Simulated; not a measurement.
Values are calculated unless marked as measured or tabulated.
Valence configurations of Rn+. Level of theory: scalar-relativistic Kohn-Sham, r2SCAN, spin-polarised, spherical densities, finite nucleus; open shells are filled with parallel spins first (spin-orbit coupling, left out, can overturn this in heavy ions); meta-GGA in the generalised Kohn-Sham scheme; Fermi nuclear charge, rms radius 5.6915 fm (a radial shooting solver on a logarithmic mesh with Libxc functionals). Energies are relative to [Hg] 6p5; eigenvalues in eV for spin up.

[Hg] 6p5: E (eV) 0.000; moment (Bohr magnetons) 1; e(4f) -228.45; e(5d) -56.819; e(6p) -16.677; e(6s) -31.822
[Xe] 4f14 5d10 6s1 6p6: E (eV) 15.108; moment (Bohr magnetons) 1; e(4f) -230.27; e(5d) -58.558; e(6p) -17.407; e(6s) -33.056
[Xe] 4f14 5d9.5 6s2 6p5.5: E (eV) 20.764; moment (Bohr magnetons) 1; e(4f) -232.07; e(5d) -59.554; e(6p) -17.176; e(6s) -32.829
[Xe] 4f13.5 5d10 6s2 6p5.5: E (eV) 108.72; moment (Bohr magnetons) 1; e(4f) -240.18; e(5d) -60.499; e(6p) -17.221; e(6s) -32.924
[Xe] 4f13 5d10 6s2 6p6: E (eV) 222.35; moment (Bohr magnetons) 1; e(4f) -252.04; e(5d) -64.212; e(6p) -17.757; e(6s) -34.011

NIST lists [Hg] 6p5 as the ground configuration; this level of theory agrees among the configurations tried. The energies are those of spherical high-spin densities, not of single terms.

Time and hardware: 5 timed runs behind this took 0.27 to 0.29 s of wall time each (median 0.27 s), on one thread (processor not recorded).
